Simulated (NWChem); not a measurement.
|  | SMILES | formula | geometry optimised at |
|---|---|---|---|
| A | CO[SiH2]C | C2H8OSi | PBE0/def2-SVP |
| B | C[SiH2]CO | C2H8OSi | PBE0/def2-SVP |
| C | N[SiH2]C(F)F | CH5F2NSi | PBE0/def2-SVP |
| D | s1c(c(cc1)O)F | C4H3FOS | PBE0/def2-SVP |

Rank by solvation free energy in water, lowest first, as NWChem gives it at PBE0/def2-SVP with SMD on gas-phase geometries. Flexible species stand in one conformer each, which need not be the lowest.

D (-3.2 kcal/mol), B (-2.5 kcal/mol), C (-1.1 kcal/mol), A (0.7 kcal/mol)
